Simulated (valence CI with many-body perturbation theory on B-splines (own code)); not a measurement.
## Tm²⁹⁺: what the settings do

Calculated by relativistic CI+MBPT: four valence electrons over a frozen Dirac-Fock core [Kr], a basis of 6 s, 6 p, 5 d, 5 f, 1 g functions for each j, with the one-electron correlation potential Σ1 (screened to all orders), the two-electron term Σ2, the three-electron term Σ3, Breit, model QED; selected single and double excitations, second order for the rest, scaled by the run's own slope (own B-spline code, finite nucleus).

The last digits are not significant, and no measured levels were compared; by estimate large intervals hold to a few tenths of a per cent, small ones and those within an open d or f shell to about a per cent. Only levels of the ground parity were solved; by the run's estimate the other parity begins above the list, which can be wrong where configurations are misplaced.

The reference run has the lowest level (4d3/2^4) J=0 and an ionisation energy of 1111.30 eV. Its largest variational space holds 8785 state functions.

Levels are named by their leading jj configuration (3d3/2^4 stands for four electrons in 3d with j = 3/2), which in mixed levels can hold well under half, so a name can repeat and another be missing. Letters in brackets count levels of one name in rising energy.

Changed runs:
A. cutoff of virtual states (hartree) 9522 → 7200
B. cutoff of virtual states (hartree) 9522 → 7200; box radius (bohr) 4.9776 → 2.3
C. correlating orbitals by l 3 3 3 3 1 → 1 1 2 0 0
D. start configuration 4d4 → 5d4 (bad on purpose)

Excitation energies of the reference run in cm⁻¹, and shifts in cm⁻¹:

```csv
Level,Reference,A,B,C
(4d3/2^3 4d5/2) J=1,71890,-0.5,-2.3,-430
(4d3/2^3 4d5/2) J=2,104304,-0.6,-2.1,-129
(4d3/2^3 4d5/2) J=4,107509,-0.5,-0.7,+178
(4d3/2^3 4d5/2) J=3,115902,-0.6,-1.4,+128
(4d3/2^2 4d5/2^2) J=0,170782,-1.0,-1.8,-297
(4d3/2^2 4d5/2^2) J=4 [a],178401,-1.0,-2.7,-239
(4d3/2^2 4d5/2^2) J=2 [a],179293,-0.9,-1.2,+334
(4d3/2^2 4d5/2^2) J=3 [a],183339,-1.0,-2.3,+19
(4d3/2^2 4d5/2^2) J=5,196732,-1.0,-1.9,+174
(4d3/2^2 4d5/2^2) J=1,203913,-1.0,-1.1,+430
(4d3/2^2 4d5/2^2) J=6,206427,-1.0,-1.6,+307
(4d3/2^2 4d5/2^2) J=4 [b],217809,-1.0,-0.6,+505
Ionisation energy (eV),1111.30,-0.00027,+0.0012,-0.15
```

Run D: It gave no result: the start configuration must fill the lowest shells above the core. The program said: "5d is not the lowest shell of its kind above the core".

Run times: 4 of the runs behind this needed 27 to 39 s of wall time each, on one thread of Intel Xeon Platinum 8375C (Ice Lake). The hosts were shared, so the times are rough.
